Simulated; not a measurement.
Species: N1.75+. Configuration: [He] 2s2 2p(up 1.25, down 0) (fractional occupations, a model configuration). Calculated with a radial shooting solver on a logarithmic mesh with Libxc functionals: scalar-relativistic Kohn-Sham, PBE, spin-polarised, spherical densities, finite nucleus; Fermi nuclear charge, rms radius 2.5582 fm.

X-ray form factor f0, the Fourier transform of the density (f0(0) = 5.25):

sin(theta)/lambda (1/angstrom)  f0 (electrons)
0.05                                     5.149
0.1                                      4.866
0.15                                     4.452
0.2                                      3.974
0.25                                     3.493
0.3                                      3.051
0.4                                      2.367
0.5                                      1.941
0.6                                      1.696
0.8                                      1.443
1                                        1.269
1.25                                     1.054
1.5                                      0.851
2                                        0.531

The calculation behind this needed 0.08 s of wall time on one thread (processor not recorded).
